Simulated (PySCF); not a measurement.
## Ionisation energy of Rn⁷¹⁺ by level of theory

Rn⁷¹⁺ [Ne] 3s2 3p3 (4S) → Rn⁷²⁺ [Ne] 3s2 3p2 (3P), as a difference of total energies. All numbers are calculated (PySCF 2.14, no relativity, point nucleus, in an uncontracted even-tempered set (16 s from 23 bohr⁻², ratio 2.5; 10 p from 30 bohr⁻², ratio 2.5; 4 d from 110 bohr⁻², ratio 2.7; 4 f from 170 bohr⁻², ratio 2.7)). Correlated levels: outer shells: 1s2 frozen; virtual orbitals above 40 to 60 times the deepest correlated orbital energy dropped. The calculations carry no spin-orbit coupling.

```csv
method,ionisation energy (eV)
UHF,8532.7
LDA,8532.6
PBE,8533.7
PBE0,8533.8
r2SCAN,8534.8
MN15,8543.8
PBEsol,8532.9
MP2 (outer shells),8532.6
SCS-MP2 (outer shells),8532.2
```

Spin-orbit coupling is strong in these open shells (close to jj coupling). The scalar numbers leave it out and a first-order estimate fails, so it can dominate the gap to the real levels.

The ground level that NIST lists for one species does not belong to the high-spin term computed here, so part of any gap is the choice of state.

All relativistic terms are absent from these numbers, so their closeness to the reference says little about the methods.

For comparison: 8710 ± 60 eV (theoretical estimate listed by NIST; NIST Atomic Spectra Database, ionization energies).
